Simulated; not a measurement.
Reactions of CH$_{9}$GeNSi, SMILES `N[SiH2][CH2][GeH3]`.

Calculated with an electronic-structure code (gas phase, PBE0-D4/def2-TZVP geometries, no zero-point term in ΔE). CBS: MP2 limit from def2 TZ/QZ plus the TZ coupled-cluster correction, frozen cores. This one scheme is used for every species. Functionals use def2-TZVPP. For As, Ge outer-core shells are correlated without core-valence functions, which leaves a few kJ/mol of doubt a bond. Scalar relativity is left out up to krypton. Each species was taken in one conformer, which may not be the lowest.

| reaction | CCSD(T)/CBS(def2) (kcal/mol) |
| --- | --- |
| `N[SiH2][CH2][GeH3]` → `C[SiH2][NH][GeH3]` | ? |
| `N[SiH2][CH2][GeH3]` + `BC` → `B[CH2][GeH3]` + `C[SiH2]N` | -3.1 |
| `N[SiH2][CH2][GeH3]` → `[GeH2]` + `C[SiH2]N` | 39.2 |
| `N[SiH2][CH2][GeH3]` + `O[AsH2]` → `O[AsH][GeH3]` + `C[SiH2]N` | -9.1 |
| `N[SiH2][CH2][GeH3]` → `NC[SiH2][GeH3]` | 28.7 |

(1) Fill in the missing values. (Best estimate.)

Largest T1 diagnostic: 0.012, for `O[AsH][GeH3]`.

Results:

(1) The program gave: `N[SiH2][CH2][GeH3]` → `C[SiH2][NH][GeH3]`: -3.9 kcal/mol.

Wall times of runs on species here (3 to 13 atoms): PBE0-D4/def2-TZVPP single point (9 runs), 0.55 to 4.2 s each; PBE0-D4/def2-TZVP vibrational analysis (7 runs), 3 s to 2.9 min each. They ran on 2 to 4 threads of Arm Neoverse V1 or Arm Neoverse V2 (where recorded). Some hosts were shared with other jobs. The program was a development build.
